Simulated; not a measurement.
C3H6BFO, 12 atoms. The species carries charge 0 and has multiplicity 1. The bonds changed during the relaxation, so this is another structure than the one it started from. All runs use 4 threads of an Arm Neoverse V2 on a shared host. Correlated methods freeze the cores.

(1) How many basis functions does each run have, and how long does it take? RHF-CCSD(T)/def2-SVP energy; RHF-MP2/def2-QZVPP energy; RKS ωB97M-V/def2-TZVPP energy and forces; RHF-CCSD(T)/def2-TZVPP energy; RKS PBE0-D4/def2-TZVP frequencies; RKS PBE0-D4/def2-QZVPP energy; RKS BLYP-D4/def2-TZVPP energy; RKS PBE0-D4/def2-TZVP relaxation (14 steps); RKS B97M-V/def2-TZVPP energy; RKS ωB97M-V/def2-SVP energy; RKS ωB97M-V/def2-QZVPP energy; RKS PBE0-D4/def2-SVP energy. (An estimate is asked.)

Results:

(1) Computed: Other jobs shared the machine, so times are rough.

| level | job | functions | wall time | peak host memory (GiB) |
| --- | --- | --- | --- | --- |
| RKS PBE0-D4/def2-SVP | energy | 114 | 0.9 s | 0.5 |
| RKS BLYP-D4/def2-TZVPP | energy | 270 | 1.8 s | 0.33 |
| RKS ωB97M-V/def2-SVP | energy | 114 | 3.3 s | 0.5 |
| RKS PBE0-D4/def2-QZVPP | energy | 522 | 6.5 s | 1.8 |
| RHF-CCSD(T)/def2-SVP | energy | 114 | 7 s | 0.67 |
| RKS B97M-V/def2-TZVPP | energy | 270 | 8 s | 0.42 |
| RKS ωB97M-V/def2-TZVPP | energy and forces | 270 | 10 s | 0.96 |
| RKS ωB97M-V/def2-QZVPP | energy | 522 | 16 s | 2.2 |
| RHF-MP2/def2-QZVPP | energy | 522 | 21 s | 3.8 |
| RKS PBE0-D4/def2-TZVP | relaxation (14 steps) | 222 | 41 s | 0.58 |
| RKS PBE0-D4/def2-TZVP | frequencies | 222 | 2.4 min | 0.58 |
| RHF-CCSD(T)/def2-TZVPP | energy | 270 | 3.3 min | 7.7 |
